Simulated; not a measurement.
A structure relaxed at PBE0-D4/def2-TZVP, charge 0, multiplicity 1:

```xyz
16

C     0.9128    0.3385    2.9278
S     0.4020   -1.0502    1.8597
Al    0.0008   -0.0002   -0.0001
S     0.2705    2.1532   -0.1121
C    -0.1998    2.4626   -1.8480
S    -0.6712   -1.1033   -1.7477
C    -0.7131   -2.8011   -1.0797
H     0.1129    1.0696    3.0331
H     1.1352   -0.0864    3.9059
H     1.8070    0.8244    2.5412
H    -0.0982    3.5348   -2.0118
H     0.4602    1.9355   -2.5349
H    -1.2325    2.1724   -2.0342
H    -1.0461   -3.4468   -1.8914
H    -1.4160   -2.8816   -0.2522
H     0.2756   -3.1213   -0.7554
```

(1) Give its formula and SMILES.

(2) Point group (tolerance 0.08 Å, 0.16 Å for H)?

(3) Summarise the bond lengths by kind.

Answers

(1) C3H9AlS3, `C[S][Al]([S]C)[S]C`.

(2) C3h.

(3) 3 × C–S 1.825 Å; 9 × C–H 1.089 Å; 3 × Al–S 2.173 Å.

Program: an electronic-structure code.

Wall-clock time of a run on this molecule: PBE0-D4/def2-TZVP vibrational analysis, 2.4 min. It ran on one NVIDIA H100 GPU, with 2 threads of AMD EPYC 7R13. Shared host and GPU; development build.
